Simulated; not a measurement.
Geometry (Å), basis STO-3G:
```xyz
3

Si     0.34014     0.35993     0.86450
F      1.00502     1.37273    -0.30641
Cl    -0.81219    -1.02315    -0.54973
```

Output of a run of the program:

```
Functional definition: HF
integrals: 0.00 GiB planned
260 factors; integrals over basis functions are off by at most 1.3e-5 eV
mean field: 0.06 GiB planned
mean field evaluation 1: about -22805.8852 eV, gradient 5.2e0 eV
mean field evaluation 2: about -22805.9344 eV, gradient 5.2e0 eV
mean field evaluation 4: about -22806.2989 eV, gradient 6.7e-1 eV
mean field evaluation 8: about -22806.3095 eV, gradient 7.7e-7 eV
mean field -22806.30953606 eV, -838.1164167785 hartree, gradient 9.0e-6 eV, S^2 0.754190; 0 other end points of the search recorded, 0 dependent functions left out
11 core orbitals not correlated
reference -22806.30953606 eV, -838.1164167785 hartree; 10, 9 occupied and 2, 3 virtual orbitals, 260 factors
second order -0.90327336 eV of doubles, -0.00000000 eV of singles
coupled cluster: 0.04 GiB planned
cycle   1  -1.02316292 eV  change   -1.2e-1 eV  update   6.0e-2
cycle   2  -1.12746171 eV  change   -1.0e-1 eV  update   2.1e-2
cycle   3  -1.15747714 eV  change   -3.0e-2 eV  update   1.1e-2
cycle   4  -1.15850459 eV  change   -1.0e-3 eV  update   2.9e-3
cycle   5  -1.15858830 eV  change   -8.4e-5 eV  update   1.0e-3
cycle   6  -1.15889281 eV  change   -3.0e-4 eV  update   4.1e-4
cycle   7  -1.15878663 eV  change    1.1e-4 eV  update   1.5e-4
cycle   8  -1.15878762 eV  change   -9.9e-7 eV  update   7.0e-5
cycle   9  -1.15881625 eV  change   -2.9e-5 eV  update   2.9e-5
cycle  10  -1.15881126 eV  change    5.0e-6 eV  update   9.2e-6
perturbative correction -0.06447997 eV, -0.0023695953 hartree
Total energy: -22807.53282730 eV, -838.1613719021 hartree
```

**Question.** Write an input that produces this run.

**Answer.** This is not unique; one that fits is 
Input:
```yaml
crystal:
  periodic: [false, false, false]
  atoms:
    - {symbol: Si, position_ang: [0.34014473, 0.35992564, 0.86450061]}
    - {symbol: F, position_ang: [1.00502106, 1.37272807, -0.30640806]}
    - {symbol: Cl, position_ang: [-0.81218917, -1.02314775, -0.54972565]}
basis:
  gaussian:
    orbitals: STO-3G
total_charge: -1
magnetization: {spin_polarized: true, initial_magnetization: 1}
correlation: {method: ccsd_t, electrons: outside_noble_gas}
```
